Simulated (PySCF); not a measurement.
What settings do to a single point of [Yb(C4H4)]+

The sound run of [Yb(C4H4)]+ (singlet in the valence; each metal's 4f electrons, 13 of them, lie in its core potential, out of spins and levels) uses PySCF 2.14.0, RKS PBE0, Yb lcecp-1-SVP with ECP59, C def2-SVP, H def2-SVP; non-relativistic Hamiltonian with scalar-relativistic core potentials where named; density fitting; no spin-orbit coupling, grid (50, 194), threshold 1e-8 Eh and 55 cycles, at the relaxed geometry:

```xyz
9

Yb    0.0000    0.0000   -0.3836
C     1.0279    0.0000    1.7048
C     0.0000    1.0279    1.7048
C    -1.0279    0.0000    1.7048
C     0.0000   -1.0279    1.7048
H     2.1116    0.0000    1.8434
H     0.0000    2.1116    1.8434
H    -2.1116    0.0000    1.8434
H     0.0000   -2.1116    1.8434
```

There Yb1 has a Mulliken charge of 1.07 e and the dipole about the centre of mass is 5.73 D. Each run below changes one thing and starts from free metal ions and neutral atoms unless it says otherwise; with 55 cycles, smearing, a level shift and second-order steps follow where DIIS fails, and their cycles count. Energy shifts count from the sound run. On f atoms grids over 110 angular points are at least (60, 302).

| change | outcome | cycles | energy shift (eV) | largest force component (eV/Å) | charge on Yb1 (e) | dipole about the centre of mass (D) |
| --- | --- | --- | --- | --- | --- | --- |
| spin (2S) set to 1, limit 93 cycles | refused | – | – | – | – | – |
| all coordinates × 1.05 | converged | 10 | 0.70 | 2.31 | 1.12 | 5.99 |
| charge changed by +4, spin kept, limit 81 cycles | converged | 9 | – | 13.87 | 2.35 | 14.34 |
| start from a density of up to 30 smeared cycles (not counted) | converged | 7 | 0.0000 | 0.01 | 1.07 | 5.73 |

Problem. How does the run with this change end: grid (30, 86)?

Solution. outcome converged, cycles 10, energy shift (eV) -0.0220, largest force component (eV/Å) 0.02, charge on Yb1 (e) 1.08, dipole about the centre of mass (D) 5.73.

Unsound on purpose, so not properties of the compound: charge changed by +4, spin kept, limit 81 cycles.

Forces carry noise of the integration grid, about 0.01 to 0.03 eV/Å.

An lcecp potential fixes the number of 4f electrons, so in runs with it no electron can move into or out of that shell.

Timing: 6 of the runs behind this (PySCF; inputs of 9 atoms) needed 3.8 to 41 s of wall time each (median 5.6 s), on 2 threads of AMD EPYC 7B13 (Zen 3). The hosts were shared with other jobs, which can slow a run.
